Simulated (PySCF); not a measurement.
The vertical singlet excitations below were computed for one of the candidates. Method: TDDFT wB97X-D/def2-SVPD, vertical, gas phase, core orbitals frozen in the response (PySCF). Geometries: PBE0-D3(BJ)/def2-SVP, one conformer each.

```
state  E (eV)       f
   S1    6.13   0.233
   S2    6.76  0.0048
   S3    6.98  0.0008
   S4    7.31  0.0026
   S5    7.50   0.045
   S6    7.65   0.016
   S7    8.02  0.0060
   S8    8.07  0.0086
   S9    8.15  0.0038
  S10    8.21   0.402
```

Triplets computed (Tamm–Dancoff): 4.04, 5.44, 6.44, 6.75 eV.

Orbital energies (eV): HOMO-3 -11.95, HOMO-2 -10.21, HOMO-1 -10.15, HOMO -8.53, LUMO 1.70, LUMO+1 2.34, LUMO+2 2.92.

Question: Which candidate is it? All have the formula C5H6O2.
A. `CC#CC(=O)OC`
B. `C=COC(=O)C=C`
C. `c1(occc1)CO`

Answer: C. Its S1, at 6.13 eV, is the highest among the candidates; the nearest of the others has S1 at 5.07 eV. S1 is HOMO→LUMO (96%). Löwdin shares by element: HOMO carbon 82% or more (atoms not listed hold the other 19%); LUMO carbon 48% or more, oxygen 16% or more (atoms not listed hold the other 36%). At the same level the other candidates give, for their lowest levels:
- `CC#CC(=O)OC`: 4.98 eV (f 0.000); 5.85 eV (f 0.000); 6.00 eV (f 0.122); 6.93 eV (f 0.001); 7.37 eV (f 0.113); T1 4.60 eV; HOMO -9.76, LUMO 0.71 eV
- `C=COC(=O)C=C`: 5.07 eV (f 0.000); 5.67 eV (f 0.394); 6.36 eV (f 0.281); 7.46 eV (f 0.007); 7.47 eV (f 0.060); T1 3.88 eV; HOMO -9.26, LUMO -0.03 eV

Conformer computed: `[OH:1][CH2:2][c:3]1[cH:4][cH:5][cH:6][o:7]1`: O1–C2–C3–C4 -115°, H–O1–C2–C3 -55°.

Run times: 3 timed runs behind this (TDDFT wB97X-D/def2-SVPD; inputs of 13 atoms) needed 45 s to 1.8 min of wall time each, on one thread (processor not recorded).
